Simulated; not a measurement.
Values are calculated unless marked as measured or tabulated.
Ionisation of Pu, [Rn] 5f6 7s2, to Pu+, [Rn] 5f6 7s1, under several functionals. Dirac Kohn-Sham, spin-unpolarised, spherical densities, point nucleus; open shells are shared between the two j in proportion to 2j + 1; a radial shooting solver on a logarithmic mesh with Libxc functionals.

| functional | E(Pu) (hartree) | Exc (hartree) | IE (eV) | -e(HOMO) (eV) | <r> HOMO (bohr) | IE error (eV) |
|---|---|---|---|---|---|---|
| revPBE | -29692.5716 | -499.0543 | 6.254 | 1.432 | 1.486 | +0.228 |
| LDA (Slater exchange, Perdew-Wang correlation) | -29677.2470 | -483.6011 | 6.588 | 1.621 | 1.488 | +0.562 |
| BLYP | -29693.3623 | -499.8376 | 6.311 | 1.250 | 1.495 | +0.285 |

NIST Atomic Spectra Database: 6.026 eV (measured). Closest: revPBE. The Delta-SCF values span 0.33 eV, the total energies 16.12 hartree. The highest occupied level is 5f7/2. Spin polarisation and multiplet splitting are left out, so open shells lie too high by an amount that depends on their filling. Sharing an open shell by 2j + 1 raises it above the true ground level by a part of the spin-orbit splitting, which enters the differences from NIST.

Beside tabulated values, note that spin-unpolarised runs miss the spin-polarisation part of the exchange energy of open shells.

Run times: 6 timed runs behind this needed 0.28 to 0.3 s of wall time each (median 0.29 s), on one thread (processor not recorded).
